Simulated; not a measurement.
Results of a calculation; reference values are marked as such.
Rn2+, configuration [Xe] 4f14 5d9.5 6s2 6p4.5 (fractional occupations, a model configuration).

Code: a radial shooting solver on a logarithmic mesh with Libxc functionals. Model: Dirac Kohn-Sham, PBE, spin-unpolarised, spherical densities, point nucleus; open shells fill j = l - 1/2 first.

Energy parts (eV):
| part | energy |
|---|---|
| total | -642719.34 |
| kinetic | 763013.09 |
| electron-nucleus | -1637059.44 |
| Hartree | 242853.40 |
| exchange-correlation | -11526.39 |

Orbitals (lengths in bohr, moments of r in powers of bohr; r(max) is where P^2 peaks):
| orbital | occ. | eigenvalue (eV) | r(max) | <1/r> |
|---|---|---|---|---|
| 1s1/2 | 2 | -98478.69 | 0.009112 | 109.5 |
| 2s1/2 | 2 | -17933.34 | 0.05362 | 27.30 |
| 2p1/2 | 2 | -17250.12 | 0.03889 | 27.21 |
| 2p3/2 | 4 | -14498.41 | 0.04708 | 21.08 |
| 3s1/2 | 2 | -4414.691 | 0.1510 | 9.983 |
| 3p1/2 | 2 | -4105.888 | 0.1403 | 9.884 |
| 3p3/2 | 4 | -3483.470 | 0.1568 | 8.273 |
| 3d3/2 | 4 | -2984.353 | 0.1212 | 8.175 |
| 3d5/2 | 6 | -2854.107 | 0.1257 | 7.830 |
| 4s1/2 | 2 | -1069.819 | 0.3379 | 4.258 |
| 4p1/2 | 2 | -933.8971 | 0.3347 | 4.145 |
| 4p3/2 | 4 | -777.4361 | 0.3674 | 3.590 |
| 4d3/2 | 4 | -558.1163 | 0.3569 | 3.401 |
| 4d5/2 | 6 | -528.9790 | 0.3666 | 3.279 |
| 4f5/2 | 6 | -242.7127 | 0.3186 | 2.975 |
| 4f7/2 | 8 | -235.6687 | 0.3230 | 2.929 |
| 5s1/2 | 2 | -223.4529 | 0.7203 | 1.825 |
| 5p1/2 | 2 | -174.1832 | 0.7485 | 1.708 |
| 5p3/2 | 4 | -141.3005 | 0.8218 | 1.506 |
| 5d3/2 | 4 | -70.5845 | 0.9175 | 1.260 |
| 5d5/2 | 5.5 | -66.0721 | 0.9439 | 1.215 |
| 6s1/2 | 2 | -41.2582 | 1.620 | 0.7294 |
| 6p1/2 | 2 | -28.8115 | 1.815 | 0.6299 |
| 6p3/2 | 2.5 | -24.2625 | 2.023 | 0.5560 |

The highest occupied level is 6p3/2 at -24.262 eV. The density falls to 0.001 e/bohr^3 at r = 4.00 bohr. Summed over all electrons, <r^2> = 56.52 bohr^2, which gives a Langevin (diamagnetic) susceptibility term of -44.8 x 10^-6 cm^3/mol.

Time and hardware: the calculation behind this took 0.25 s (wall time) on one thread (processor not recorded).
